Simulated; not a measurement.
Program: an electronic-structure code.

The input (input.yaml):

```yaml
crystal:
  periodic: [false, false, false]
  atoms:
    - { symbol: O, position_ang: [-1.5603, 1.5082, -0.2267] }
    - { symbol: B, position_ang: [-0.1665, 1.4031, -0.0936] }
    - { symbol: O, position_ang: [0.3554, 0.6673, 1.026] }
    - { symbol: Sn, position_ang: [0.6839, -1.1793, 0.374] }
    - { symbol: H, position_ang: [-1.8814, 0.7805, -0.8214] }
    - { symbol: H, position_ang: [0.563, 1.9468, -0.8647] }
    - { symbol: H, position_ang: [1.7013, -1.1894, -1.0084] }
    - { symbol: H, position_ang: [-0.9126, -1.8195, -0.0883] }
    - { symbol: H, position_ang: [1.3058, -2.164, 1.6861] }
magnetization:
  spin_polarized: true
  initial_magnetization: 1
basis:
  gaussian: { orbitals: def2-SVP }
hamiltonian:
  xc: { name: BHLYP }
neb:
  order_check: false
  images: 5
  f_tol: 0.05
  max_iterations: 8
  final_atoms:
    - { symbol: O, position_ang: [-1.5603, 1.5082, -0.2267] }
    - { symbol: B, position_ang: [-0.1665, 1.4031, -0.0936] }
    - { symbol: O, position_ang: [0.3554, 0.6673, 1.026] }
    - { symbol: Sn, position_ang: [0.6839, -1.1793, 0.374] }
    - { symbol: H, position_ang: [-0.20822, 0.82222, -1.10836] }
    - { symbol: H, position_ang: [0.563, 1.9468, -0.8647] }
    - { symbol: H, position_ang: [1.7013, -1.1894, -1.0084] }
    - { symbol: H, position_ang: [-0.9126, -1.8195, -0.0883] }
    - { symbol: H, position_ang: [1.3058, -2.164, 1.6861] }
  initial_path:
    images:
      - { positions_ang: [[-1.5603, 1.5082, -0.2267], [-0.1665, 1.4031, -0.0936], [0.3554, 0.6673, 1.026], [0.6839, -1.1793, 0.374], [-1.8814, 0.7805, -0.8214], [0.563, 1.9468, -0.8647], [1.7013, -1.1894, -1.0084], [-0.9126, -1.8195, -0.0883], [1.3058, -2.164, 1.6861]] }
      - { positions_ang: [[-1.60455725, 1.51127896, -0.17069124], [-0.20853263, 1.40811007, -0.07667428], [0.34516185, 0.67511113, 1.02829392], [0.65748768, -1.17234349, 0.37122786], [-1.60117809, 0.73335432, -0.88433702], [0.49772822, 1.95118725, -0.86832591], [1.63490786, -1.18390087, -1.03806394], [-0.94922056, -1.8153498, -0.0445455], [1.31680291, -2.15374756, 1.6661161]] }
      - { positions_ang: [[-1.64881449, 1.51435793, -0.11468247], [-0.25056526, 1.41312015, -0.05974856], [0.33492371, 0.68292226, 1.03058784], [0.63107535, -1.16538699, 0.36845572], [-1.32095618, 0.68620863, -0.94727403], [0.43245644, 1.9555745, -0.87195183], [1.56851573, -1.17840175, -1.06772789], [-0.98584112, -1.8111996, -0.00079099], [1.32780583, -2.14349512, 1.64613221]] }
      - { positions_ang: [[-1.69307174, 1.51743689, -0.05867371], [-0.29259789, 1.41813022, -0.04282284], [0.32468556, 0.69073339, 1.03288177], [0.60466303, -1.15843048, 0.36568357], [-1.04073427, 0.63906295, -1.01021105], [0.36718466, 1.95996175, -0.87557774], [1.50212359, -1.17290262, -1.09739183], [-1.02246168, -1.80704941, 0.04296351], [1.33880874, -2.13324268, 1.62614831]] }
      - { positions_ang: [[-1.64881449, 1.51435793, -0.11468247], [-0.25056526, 1.41312015, -0.05974856], [0.33492371, 0.68292226, 1.03058784], [0.63107535, -1.16538699, 0.36845572], [-0.76322951, 0.7001153, -1.04292737], [0.43245644, 1.9555745, -0.87195183], [1.56851573, -1.17840175, -1.06772789], [-0.98584112, -1.8111996, -0.00079099], [1.32780583, -2.14349512, 1.64613221]] }
      - { positions_ang: [[-1.60455725, 1.51127896, -0.17069124], [-0.20853263, 1.40811007, -0.07667428], [0.34516185, 0.67511113, 1.02829392], [0.65748768, -1.17234349, 0.37122786], [-0.48572476, 0.76116765, -1.07564368], [0.49772822, 1.95118725, -0.86832591], [1.63490786, -1.18390087, -1.03806394], [-0.94922056, -1.8153498, -0.0445455], [1.31680291, -2.15374756, 1.6661161]] }
      - { positions_ang: [[-1.5603, 1.5082, -0.2267], [-0.1665, 1.4031, -0.0936], [0.3554, 0.6673, 1.026], [0.6839, -1.1793, 0.374], [-0.20822, 0.82222, -1.10836], [0.563, 1.9468, -0.8647], [1.7013, -1.1894, -1.0084], [-0.9126, -1.8195, -0.0883], [1.3058, -2.164, 1.6861]] }
```

Launched with:

```bash
$ dft run input.yaml --threads 2 --pin off --max-ram 3072MiB --backend cpu --events-out ev --progress --plain --runs-dir out
```

Question: Does this input run?

Answer: The input was rejected before any iteration.

```
Error: a molecule whose nuclei and cores have a total charge of 48 cannot have a net charge of 0 together with 1 unpaired electrons
```

The BHLYP/def2-SVP path search behind this (9 atoms in its input) lasted 0.03 s of wall time on 2 threads of Arm Neoverse V1. The host was shared, so the time is rough. The program was a development build.
